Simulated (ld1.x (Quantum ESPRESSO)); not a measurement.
## lawrencium (Lr) ultrasoft: all-electron and pseudo phase curves

- Element: Lr
- Generator: ld1.x (Quantum ESPRESSO) 7.5
- Type: ultrasoft
- Functional: LDA (PZ)
- Relativity: fully relativistic
- Frozen core: [Xe] 4f14 5d10 5f14
- Valence charge: 11
- Reference configuration: 6s2 6p6 6d1 7s2 7p0
- Partial waves: 6s (bound): rcut 1.95, rcutus 2.30 bohr; 7s (bound): rcut 1.95, rcutus 2.30 bohr; 6p (bound): rcut 2.00, rcutus 2.30 bohr; 7p (bound, empty): rcut 2.00, rcutus 2.30 bohr; 6d (bound): rcut 1.70, rcutus 2.20 bohr; 6d channel at 2.6 Ry: rcut 1.70, rcutus 2.20 bohr
- Local potential: all-electron potential smoothed inside 2.15 bohr (lloc = -1)
- Core correction: none
- Augmentation charge: PSQ, inside the norm-conserving radii

Open shells are filled in proportion to 2j + 1 (rel_dist='average').

The phase is arctan(r·u′/u) with u = r·R(r), unwrapped; energies in Ry, scanned from -7 to 5 Ry. A pole is an energy at which the radial function vanishes at the test radius. The pseudo phase is shifted by a multiple of π to meet the all-electron one at the reference energy, and phase errors are pseudo minus all-electron; the curves can meet again beyond the range given. Levels narrower than the energy grid can be missing from the lists of poles.

| channel | radius (bohr) | reference energy (Ry) | poles, all-electron | poles, pseudo | unbroken range about the reference energy with phases within 0.05 rad | phase error 1 Ry above the reference energy (rad) |
| --- | --- | --- | --- | --- | --- | --- |
| s | 2.51 | -0.40 | -5.13, 3.55 | -5.13, 3.67 | the whole range | +0.003 |
| p1/2 | 2.51 | -0.14 | -3.11 | -3.10, 1.73 | -3.4 to 0.0 | -1.448 |
| p3/2 | 2.51 | -0.07 | -1.45 | -1.45 | the whole range | +0.001 |
| d3/2 | 2.51 | -0.14 | 1.34 | 1.34 | below 4.4 | +0.001 |
| d5/2 | 2.51 | -0.09 | 1.60 | 1.60 | the whole range | -0.000 |

The ghost test of this file was not conclusive. Its overlap operator is not positive definite in a basis up to 400 Ry (lowest eigenvalue p1/2 -182.57, p3/2 -0.06, d3/2 -232.21), so the file is unfit for use: the generalised eigenproblem breaks down once the basis is large enough, and its test numbers describe a broken file.

Phases in the d5/2 channel:

```
E (Ry)  all-electron  pseudo
 -7.00         1.416   1.416
 -6.74         1.413   1.413
 -6.48         1.410   1.409
 -6.22         1.406   1.406
 -5.96         1.402   1.402
 -5.70         1.398   1.398
 -5.44         1.394   1.393
 -5.18         1.389   1.389
 -4.92         1.383   1.383
 -4.66         1.378   1.377
 -4.40         1.371   1.371
 -4.14         1.364   1.364
 -3.88         1.356   1.356
 -3.62         1.347   1.347
 -3.36         1.337   1.337
 -3.10         1.326   1.326
 -2.84         1.312   1.312
 -2.58         1.297   1.296
 -2.32         1.278   1.277
 -2.06         1.254   1.254
 -1.80         1.224   1.224
 -1.54         1.184   1.184
 -1.28         1.129   1.129
 -1.02         1.047   1.047
 -0.76         0.914   0.913
 -0.50         0.667   0.667
 -0.24         0.174   0.174
  0.02        -0.529  -0.529
  0.28        -1.007  -1.007
  0.54        -1.248  -1.248
  0.80        -1.380  -1.381
  1.06        -1.464  -1.464
  1.32        -1.522  -1.522
  1.58        -1.567  -1.567
  1.84        -1.603  -1.604
  2.10        -1.635  -1.635
  2.36        -1.665  -1.665
  2.62        -1.693  -1.693
  2.88        -1.722  -1.722
  3.14        -1.753  -1.754
  3.40        -1.788  -1.789
  3.66        -1.830  -1.831
  3.92        -1.882  -1.883
  4.18        -1.950  -1.954
  4.44        -2.046  -2.054
  4.70        -2.193  -2.211
  4.96        -2.436  -2.477
```

The calculation behind this needed 6.8 s of wall time on one thread (processor not recorded).
